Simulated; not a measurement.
All-electron atom: the mendelevium ion Md2+ in [Rn] 5f10 6d2 7s1 (not the ground configuration). Calculated with a radial shooting solver on a logarithmic mesh with Libxc functionals: scalar-relativistic Kohn-Sham, r2SCAN, spin-polarised, spherical densities, finite nucleus; open shells are filled with parallel spins first (spin-orbit coupling, left out, can overturn this in heavy ions); meta-GGA in the generalised Kohn-Sham scheme; Fermi nuclear charge, rms radius 5.89 fm (estimated from 0.836 A^(1/3) + 0.57 fm).

X-ray form factor f0, the Fourier transform of the density (f0(0) = 99):

sin(theta)/lambda (1/angstrom)  f0 (electrons)
0.05                                    97.876
0.1                                     94.828
0.15                                    90.590
0.2                                     85.855
0.25                                    81.067
0.3                                     76.453
0.4                                     68.113
0.5                                     61.115
0.6                                     55.315
0.8                                     46.304
1                                       39.621
1.25                                    33.313
1.5                                     28.299
2                                       20.623

Run time: the run behind this needed 0.31 s of wall time on one thread (processor not recorded).
